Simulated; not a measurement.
H4NSi, SMILES `[NH+][SiH3]` (charge 1, multiplicity 3).

Cartesian coordinates (Å):
```xyz
6

N      1.1514    -0.2019    -0.0103
Si    -0.6292     0.1103     0.0060
H      2.1623    -0.3789    -0.0206
H     -0.8454     0.3673     1.4477
H     -0.7058     1.2798    -0.8983
H     -1.1333    -1.1765    -0.5245
```
Charge +1, spin multiplicity 3.

Frozen-core energies in 6-31g from the program at a geometry from PBE0-D3(BJ)/def2-TZVP; the HF reference has <S^2> = 2.03 and the T1 diagnostic is 0.020.

| level | energy (Ha) | difference from CCSDTQ (mHa) |
|---|---|---|
| HF | -345.28945 | 143.00 |
| MP2 | -345.39650 | 35.94 |
| CCSD | -345.42958 | 2.87 |
| CCSD(T) | -345.43161 | 0.84 |
| CCSDT | -345.43230 | 0.14 |
| CCSDT(Q) | -345.43244 | 0.01 |
| CCSDTQ | -345.43245 | 0.00 |
